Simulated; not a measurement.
Values are calculated unless marked as measured or tabulated.
The lawrencium ion Lr35+, configuration [Xe] 4f14.

Code: a radial shooting solver on a logarithmic mesh with Libxc functionals. Model: scalar-relativistic Kohn-Sham, BLYP, spin-polarised, spherical densities, finite nucleus; Fermi nuclear charge, rms radius 5.95 fm (estimated from 0.836 A^(1/3) + 0.57 fm).

Energy parts (eV):
| part | energy |
|---|---|
| total | -1004929.87 |
| kinetic | 1252910.71 |
| electron-nucleus | -2529273.80 |
| Hartree | 286035.96 |
| exchange-correlation | -14602.74 |

Orbitals (lengths in bohr, moments of r in powers of bohr; <r^-3> diverges for s and p1/2):
orbital  occ.  eigenvalue (eV)  <1/r>  <r^-3>
1s          2        -154892.8  153.0       -
2s          2        -31219.74  36.15       -
2p          6        -24966.19  28.00   78150
3s          2        -8975.106  13.16       -
3p          6        -7279.972  10.92   19910
3d         10        -6064.803  9.971    1965
4s          2        -3206.325  5.812       -
4p          6        -2649.497  4.946    5667
4d         10        -2182.891  4.473   525.9
4f         14        -1725.657  4.150   124.3
5s          2        -1497.888  2.887       -
5p          6        -1294.130  2.526    1866
5d          0        -1106.573  2.281   170.6
6s          0        -875.1551  1.699       -

The highest occupied level is 5p at -1294.1 eV. The electron density at the nucleus is 1.783e+07 e/bohr^3 (large components only). For comparison, the ionisation energy in NIST's Atomic Spectra Database is 1280 eV (theoretical). In exact Kohn-Sham theory the highest level is minus the ionisation energy, but local and semilocal functionals leave it too shallow, through self-interaction and a potential that decays too fast; potentials with the right tail come closer. The density falls to 0.001 e/bohr^3 at r = 1.29 bohr.

Beside tabulated values, note that scalar-relativistic runs lack spin-orbit coupling.

The calculation behind this took 0.25 s on one thread (processor not recorded).
